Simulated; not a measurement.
Consider the redistribution: `CO[Si](C)(O)Cl` + `ClB1N[SiH2]1` → `CO[Si](O)(Cl)Cl` + `CB1N[SiH2]1`.

Program: an electronic-structure code. Geometries: PBE0-D4/def2-TZVP. ΔE: electronic, gas phase. CCSD(T)/CBS adds triple-zeta CCSD(T) − MP2 to the extrapolated MP2 energy (def2 sets, frozen cores). DFT in def2-TZVPP. B3LYP here is the variant with VWN-RPA as its local correlation; programs differ in this. One conformer a species, not always the lowest.

```tsv
level	ΔE (kJ/mol)	difference from CCSD(T)/CBS
PBE-D4	-12.9	3.4
r2SCAN-D4	-15.5	0.8
PBE0-D4	-15.1	1.2
B3LYP-D4	-14.7	1.6
ωB97X-V	-15.4	0.9
ωB97M-V	-16.2	0.1
B2PLYP	-14.3	2.0
PBE	-12.7	3.6
r2SCAN	-15.6	0.7
PBE0	-14.8	1.5
B3LYP	-14.1	2.2
HF/def2-TZVPP	-18.9	-2.6
MP2/def2-TZVPP	-13.6	2.7
SCS-MP2/def2-TZVPP	-13.6	2.7
CCSD/def2-TZVPP	-14.3	2.0
CCSD(T)/def2-TZVPP	-13.4	2.9
HF/def2-QZVPP	-19.6	-3.3
MP2/def2-QZVPP	-15.5	0.8
SCS-MP2/def2-QZVPP	-15.4	0.9
HF/CBS(def2)	-19.7	-3.4
MP2/CBS(def2)	-16.6	-0.3
CCSD/CBS(def2)	-17.3	-1.0
CCSD(T)/CBS	-16.3	0
```

Largest T1 diagnostic among the species: 0.013.

In def2-TZVPP, CCSD(T) changes the Hartree–Fock value by +5.5 kJ/mol (the triples alone add +1.0 kJ/mol) and MP2 changes it by +5.3 kJ/mol.

CCSD(T)/CBS has its own doubt, a few kJ/mol and more with outer-core shells, so smaller differences from it don't rank the levels.

Wall times of runs on species here (7 to 13 atoms): PBE-D4/def2-TZVPP single point (4 runs), 1.8 to 4.6 s each on 2 threads, plus one NVIDIA H100 GPU for 2 of the runs; PBE0-D4/def2-TZVP vibrational analysis (2 runs), 70 s to 2 min each on 2 threads. They ran on various AMD EPYC and Arm Neoverse processors. The hosts and some GPUs were shared, and the program was a development build.
